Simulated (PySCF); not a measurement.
I$_{2}$, triplet, geometry from GFN2-xTB (a higher spin typed on purpose: for a closed-shell molecule this is an excited state) (core potentials on I); PySCF with CASSCF(2,3)/def2-SVP.

Starting point, a job that works:

Input for PySCF:
```python
from pyscf import gto, scf, mcscf
import numpy

mol = gto.Mole()
mol.atom = '''
    I    -0.00000000   -0.00000000   -1.58419704
    I     0.00000000    0.00000000    1.58419704
'''
mol.basis = 'def2-svp'
mol.ecp = {'I': 'def2-svp'}
mol.spin = 2
mol.verbose = 4
mol.build()

mf = scf.ROHF(mol)
mf.kernel()
mc = mcscf.CASSCF(mf, 3, 2)
mc.fix_spin_(ss=2.0)
mc.kernel()
occ = numpy.linalg.eigvalsh(mc.fcisolver.make_rdm1(mc.ci, mc.ncas, mc.nelecas))[::-1]
ss = mc.fcisolver.spin_square(mc.ci, mc.ncas, mc.nelecas)[0]
print('natural occupations', occ.round(4), ' <S^2>', round(ss, 4))
```

It converges to -593.25998 Eh.

Edit:
```diff
 mc.fix_spin_(ss=2.0)
+mc.max_cycle_macro = 1
 mc.kernel()
```

Question: Predict the outcome of the edited job.

Answer: max_cycle_macro is too small. The program accepts it and gives the same energy as the correct input, -593.25998 Eh, so here the slip does no harm.

Edit:
```diff
 mf.kernel()
-mc = mcscf.CASSCF(mf, 3, 2)
+mc = mcscf.CASSCF(mf, 53, 2)
 mc.fix_spin_(ss=2.0)
```

Question: What happens when this is run?

Answer: The active space reaches past the basis. The run stops with an error: `AssertionError`.
